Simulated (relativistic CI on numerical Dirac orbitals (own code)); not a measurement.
## Forbidden lines of Fr⁶⁶⁺

These numbers are calculated, not measured: Dirac-Coulomb-Breit CI, KLI orbitals optimised for each configuration, a model potential for QED, unscaled Slater integrals (own radial code, finite nucleus).

Configurations in the expansion (outside the closed core [Ne]): 3s2 3p6 3d3, 3s2 3p5 3d4, 3s 3p6 3d4, 3s2 3p6 3d2 4s, 3s2 3p6 3d2 4p, 3s2 3p6 3d2 4d, 3s2 3p5 3d3 4s, 3s2 3p6 3d2 4f, 3s2 3p5 3d3 4p, 3s 3p6 3d3 4s, 3s2 3p6 3d 4s 4p, 3p6 3d5, 3p5 3d6, 3p5 3d5 4s, 3s2 3p6 3d 4s2, 3s2 3p6 4s2 4p, 3s2 3p6 4s2 4d, 3p6 3d4 4s, 3p5 3d4 4s2. Double excitations out of closed p, d and f shells are left out; levels of such configurations are missing from the list, as are those of other unlisted configurations, and high levels can miss mixing partners. These lack a partner that the ground configuration has and come out too high: 3s2 3p5 3d3 4p.

```csv
λ vac (Å),Lower,Upper,Type,A (s⁻¹),log gf
16.618,3s2 3p5 3d4 4I°_15/2 [88],3s2 3p5 3d4 2I°_13/2 [183],M1,2.07e+09,-2.92
16.979,3s2 3p5 3d4 2I°_13/2 [97],3s2 3p5 3d4 2I°_13/2 [183],M1,1.10e+09,-3.18
18.036,3s2 3p5 3d4 2H°_11/2 [113],3s2 3p5 3d4 2I°_13/2 [183],M1,3.52e+08,-3.62
63.403,3s2 3p6 3d3 4F_7/2 [8],3s2 3p6 3d3 2D_5/2 [21],M1,1.16e+07,-4.38
68.058,3s2 3p6 3d3 4P_3/2 [10],3s2 3p6 3d3 2D_5/2 [21],M1,2.32e+07,-4.02
69.765,3s2 3p6 3d3 4P_5/2 [13],3s2 3p6 3d3 2D_5/2 [21],M1,1.78e+07,-4.11
70.371,3s2 3p6 3d3 2H_9/2 [4],3s2 3p6 3d3 2F_7/2 [14],M1,5.94e+06,-4.45
70.449,3s2 3p6 3d3 2G_7/2 [5],3s2 3p6 3d3 2F_5/2 [15],M1,9.84e+06,-4.36
70.898,3s2 3p6 3d3 2G_7/2 [5],3s2 3p6 3d3 2F_7/2 [14],M1,7.21e+06,-4.36
72.372,3s2 3p6 3d3 4F_5/2 [2],3s2 3p6 3d3 4P_3/2 [10],M1,1.77e+07,-4.26
73.010,3s2 3p6 3d3 2D_5/2 [7],3s2 3p6 3d3 2D_3/2 [17],M1,2.17e+07,-4.16
73.223,3s2 3p6 3d3 4P_3/2 [10],3s2 3p6 3d3 2P_3/2 [19],M1,2.58e+07,-4.08
73.751,3s2 3p6 3d3 4P_3/2 [3],3s2 3p6 3d3 4P_5/2 [13],M1,2.38e+07,-3.93
74.876,3s2 3p6 3d3 2P_1/2 [12],3s2 3p6 3d3 2P_3/2 [19],M1,1.76e+07,-4.23
75.183,3s2 3p6 3d3 2F_5/2 [15],3s2 3p6 3d3 2D_5/2 [21],M1,1.42e+07,-4.14
75.202,3s2 3p6 3d3 4P_5/2 [13],3s2 3p6 3d3 2P_3/2 [19],M1,2.38e+07,-4.09
75.362,3s2 3p6 3d3 4F_7/2 [8],3s2 3p6 3d3 2G_9/2 [18],M1,3.80e+07,-3.49
75.759,3s2 3p6 3d3 4P_3/2 [3],3s2 3p6 3d3 4P_3/2 [10],M1,4.09e+07,-3.85
75.781,3s2 3p6 3d3 2H_9/2 [4],3s2 3p6 3d3 2H_11/2 [11],M1,1.36e+07,-3.85
77.260,3s2 3p6 3d3 4P_1/2 [6],3s2 3p6 3d3 2P_1/2 [12],M1,4.25e+07,-4.12
77.318,3s2 3p5 3d4 4I°_13/2 [42],3s2 3p5 3d4 4I°_15/2 [88],M1,1.44e+07,-3.69
78.121,3s2 3p6 3d3 4F_9/2 [9],3s2 3p6 3d3 2G_9/2 [18],M1,2.76e+07,-3.60
78.501,3s2 3p6 3d3 4F_5/2 [2],3s2 3p6 3d3 4F_7/2 [8],M1,4.87e+07,-3.44
78.802,3s2 3p5 3d4 2K°_15/2 [43],3s2 3p5 3d4 4I°_15/2 [88],M1,1.52e+07,-3.65
79.939,3s2 3p6 3d3 2D_3/2 [1],3s2 3p6 3d3 4P_3/2 [3],M1,2.85e+07,-3.96
81.314,3s2 3p6 3d3 2H_9/2 [4],3s2 3p6 3d3 4F_9/2 [9],M1,2.33e+07,-3.64
82.019,3s2 3p6 3d3 2G_7/2 [5],3s2 3p6 3d3 4F_9/2 [9],M1,1.30e+07,-3.88
84.092,3s2 3p6 3d3 2D_3/2 [1],3s2 3p6 3d3 4F_5/2 [2],M1,3.62e+07,-3.64
85.298,3s2 3p6 3d3 2G_7/2 [5],3s2 3p6 3d3 4F_7/2 [8],M1,1.22e+07,-3.97
86.878,3s2 3p6 3d3 2D_5/2 [7],3s2 3p6 3d3 2F_5/2 [15],M1,1.28e+07,-4.06
```

Terms are leading LS components. Brackets give the number of a level in order of energy, since labels repeat. The list gives strong lines, with weight on those to low levels, among the lowest 200 of 2277 levels, so that lines to higher ones, which can be the strongest, are missing. Levels whose partners in the same complex of configurations lie outside the list can be far off, and so can their lines. Rates are taken at the computed energies, electric ones in the length gauge.

At this charge energies of transitions that change n are usually good to better than 1 %, and those within a shell (Δn = 0) to a few per cent.

LS names give the leading component of a level, which can be under half, so a name can repeat, a term be missing and a line seem to break the LS rules.

Run time: the calculation behind this took 1.1 s (wall time) on one thread of Arm Neoverse V2. The host was shared, so the time is rough.
